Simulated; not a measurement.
Consider the formal exchange of groups at a Zn–O bond: `CC(C)(C)[O][Zn][F]` + `BC` → `[BH2][Zn][F]` + `COC(C)(C)C`.

Computed with an electronic-structure code on PBE0-D4/def2-TZVP structures; ΔE is electronic, products minus reactants. CBS: MP2 limit from def2 TZ/QZ plus the TZ coupled-cluster correction, frozen cores. This one scheme is used for every species. DFT in def2-TZVPP. HSE06 is defined as in plane-wave codes. Scalar relativity is left out up to krypton. One conformer a species, not always the lowest.

Problem. Is it downhill or uphill in electronic energy at CCSD(T)/CBS, and by how much? (Best estimate.)

Solution. The program gave: Uphill: ΔE = +132.4 kJ/mol.

Problem. What do these levels give: PBE-D4, r2SCANh-D4, r2SCAN0-D4, BHLYP-D4, ωB97M-V, PBE, revPBE, r2SCAN0, HSE06, HF/def2-SVP, CCSD/def2-SVP, SCS-MP2/def2-TZVPP? (Estimate.)

Solution. The program gave: PBE-D4 118.0, r2SCANh-D4 128.8, r2SCAN0-D4 128.3, BHLYP-D4 125.3, ωB97M-V 121.3, PBE 118.2, revPBE 118.3, r2SCAN0 128.5, HSE06 120.9, HF/def2-SVP 129.4, CCSD/def2-SVP 130.6, SCS-MP2/def2-TZVPP 133.0 kJ/mol.

Largest T1 diagnostic among the species: 0.016.

Leaving LDA and LC-ωPBE aside and taking each functional with its dispersion term where it has one, the values, not all of them listed here, spread over 14.5 kJ/mol, from revPBE-D4 to B97M-V. From BLYP to BHLYP (50 % exact exchange), in def2-TZVPP and without D4, ΔE moves by +4.6 kJ/mol.

Wall-clock times of runs on species here (5 to 18 atoms): CCSD(T)/def2-SVP single point (2 runs), 0.81 to 1.7 s each on 2 threads, plus one NVIDIA H100 GPU for one of the runs; PBE0-D4/def2-TZVP vibrational analysis (3 runs), 37 s to 4.9 min each on 2 threads, plus one NVIDIA H100 GPU for one of the runs. They ran on AMD EPYC 7R13 or Arm Neoverse V2 (where recorded). Some hosts and some GPUs were shared, so the times are rough. The program was a development build.
